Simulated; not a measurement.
Calculated with an electronic-structure code (gas phase, PBE0-D4/def2-TZVP geometries, no zero-point term in ΔE). CCSD(T)/CBS adds triple-zeta CCSD(T) − MP2 to the extrapolated MP2 energy (def2 sets, frozen cores). DFT in def2-TZVPP. One conformer a species, not always the lowest.

Reaction (cleavage of the B–Si bond): `B[Si@@H]1C[C@H]1F` + `NCS` → `BSCN` + `FC1C[SiH2]1`

| level | ΔE (kJ/mol) |
| --- | --- |
| PBE-D4 | -94.2 |
| PBE0-D4 | -101.3 |
| PBE0 | -100.8 |
| HF/def2-TZVPP | -115.0 |
| MP2/def2-TZVPP | -113.4 |
| CCSD/def2-TZVPP | -107.2 |
| HF/def2-QZVPP | -114.6 |
| HF/CBS(def2) | -114.6 |

Question: What does CCSD(T)/CBS give? (An estimate is asked.)

Answer: the program gave: -106.1 kJ/mol. The listed levels differ from it by 11.9, 4.8, 5.3, -8.9, -7.3, -1.1, -8.5, -8.5 kJ/mol.

Largest T1 diagnostic among the species: 0.017.

From PBE to PBE0 (25 % exact exchange), in def2-TZVPP and without D4, ΔE moves by −7.3 kJ/mol.

CCSD(T)/CBS has its own doubt, a few kJ/mol and more with outer-core shells, so smaller differences from it don't rank the levels.

Wall-clock times of runs on species here (8 to 11 atoms): PBE-D4/def2-TZVPP single point (4 runs), 1.6 to 3.3 s each on 2 to 4 threads; PBE0-D4/def2-TZVP vibrational analysis (3 runs), 53 s to 2.4 min each on 2 threads. They ran on Arm Neoverse V1 or Arm Neoverse V2. The hosts were shared with other jobs. The program was a development build.
